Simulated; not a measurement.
CH3AlCl2O⁺, that is AlCl2(OMe) with one electron fewer. The state is a doublet with charge 1. Geometry r2SCAN-D4/def2-SVP, that of the neutral singlet.

```xyz
8

Al    0.276    1.303    0.767
Cl   -0.111    2.718   -0.724
Cl    0.855    1.919    2.670
O     0.127   -0.339    0.463
C    -0.216   -1.209   -0.580
H    -1.073   -1.838   -0.282
H     0.630   -1.881   -0.808
H    -0.488   -0.673   -1.507
```

At PBE-D4/def2-TZVP the gap within one spin of the charge 1 doublet nearly closes, so an electron or hole may be smeared out by delocalisation error.

Task: Estimate the α-spin orbital energies around the gap (eV) with PBE-D4/def2-TZVP, r2SCAN-D4/def2-TZVP, PBE0-D4/def2-TZVP.

Result: 
| orbital | PBE-D4/def2-TZVP | r2SCAN-D4/def2-TZVP | PBE0-D4/def2-TZVP |
| --- | --- | --- | --- |
| HOMO−5 | -14.08 | -14.68 | -16.06 |
| HOMO−4 | -14.01 | -14.32 | -15.64 |
| HOMO−3 | -13.78 | -14.19 | -15.11 |
| HOMO−2 | -13.56 | -13.96 | -15.00 |
| HOMO−1 | -13.45 | -13.77 | -14.62 |
| HOMO | -13.28 | -13.70 | -14.51 |
| LUMO | -7.09 | -6.62 | -6.18 |
| LUMO+1 | -6.42 | -6.02 | -5.60 |
| LUMO+2 | -4.33 | -3.78 | -3.52 |
| LUMO+3 | -4.10 | -3.50 | -3.23 |
| LUMO+4 | -3.14 | -2.35 | -2.39 |
| LUMO+5 | -2.50 | -1.92 | -1.64 |
| β HOMO | -13.05 | -13.35 | -14.08 |
| β LUMO | -13.00 | -13.17 | -12.74 |

Wall time of the runs with 8 atoms in the input: PBE-D4/def2-TZVP single point, 7.5 s; PBE0-D4/def2-TZVP single point, 12 s; r2SCAN-D4/def2-TZVP single point, 19 s. They ran on 4 threads of Arm Neoverse V2. Launch command: `dft run in.yaml --threads 4 --pin off --events-out ev --progress --plain --max-ram 3916MiB`. This isn't a like-for-like benchmark. The hosts were shared with other jobs. The program was a development build.
